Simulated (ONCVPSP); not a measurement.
Logarithmic derivatives: No, ONCV

No, optimised norm-conserving Vanderbilt (ONCV), made with ONCVPSP 4.0.1 (PBE, scalar-relativistic). Core [Xe] 4f14 5d10, reference 5f14 6s2 6p6 7s1.5 7p0.5. Waves: 6s+7s: rc 1.95 bohr, ncon 4, nbas 8, qcut 7.8 1/bohr, 2 projectors; 6p+7p: rc 2.05 bohr, ncon 4, nbas 7, qcut 7.1 1/bohr, 2 projectors; d scattering state at 0.14 Ha: rc 2.05 bohr, ncon 3, nbas 8, qcut 4.8 1/bohr, 3 projectors, debl 0.4 Ha; 5f: rc 0.85 bohr, ncon 4, nbas 7, qcut 14.5 1/bohr, 2 projectors, debl 0.8 Ha. Local part: polynomial inside 0.55 bohr (lpopt 5, dvloc0 0 Ha). Core correction: Teter function, fcfact 4.25, rcfact 1.65.

In the d channel the program set the typed energies aside and used 0.050, 0.450, 0.850 Ha.

The phase is arctan(r·R′/R) of the radial function R(r), unwrapped; energies in Ha, scanned from -4 to 5 Ha. A pole is an energy at which the radial function vanishes at the test radius. The pseudo phase is shifted by a multiple of π to meet the all-electron one at the reference energy, and phase errors are pseudo minus all-electron; the curves can meet again beyond the range given. Levels narrower than the energy grid can be missing from the lists of poles.

```csv
channel,radius (bohr),reference energy (Ha),"poles, all-electron","poles, pseudo",unbroken range about the reference energy with phases within 0.05 rad,phase error 1 Ha above the reference energy (rad)
s,1.98,-0.18,"-2.10, 4.96","-2.10, 4.92",the whole range,-0.000
p,2.08,-0.05,-0.35,"-0.35, 1.91",below 1.7,-0.001
d,2.08,0.05,1.75,1.75,below 4.1,+0.000
f,0.86,-0.25,none,none,the whole range,+0.000
```

Note: ghosts flagged at negative energy: s at -1651.8 eV, s at -293.7 eV, p at -1076.3 eV, d at -444.8 eV; GHOST(+) flagged for p at 52.7 eV. A true bound ghost makes a file unfit for plane-wave use.

Phases in the d channel:

```
E (Ha)  all-electron  pseudo
 -3.98         1.356   1.355
 -3.50         1.336   1.336
 -3.02         1.310   1.310
 -2.54         1.276   1.275
 -2.06         1.224   1.224
 -1.58         1.141   1.141
 -1.10         0.982   0.982
 -0.62         0.579   0.579
 -0.14        -0.424  -0.424
  0.34        -1.121  -1.121
  0.82        -1.373  -1.373
  1.30        -1.495  -1.495
  1.78        -1.575  -1.575
  2.26        -1.642  -1.642
  2.74        -1.711  -1.711
  3.22        -1.803  -1.805
  3.70        -1.969  -1.977
  4.18        -2.421  -2.480
  4.66        -3.622  -3.771
```

Run time: the ONCVPSP run behind this needed 8.7 s on one thread (processor not recorded). Command: `oncvpsp.x < No.dat > No.out`.
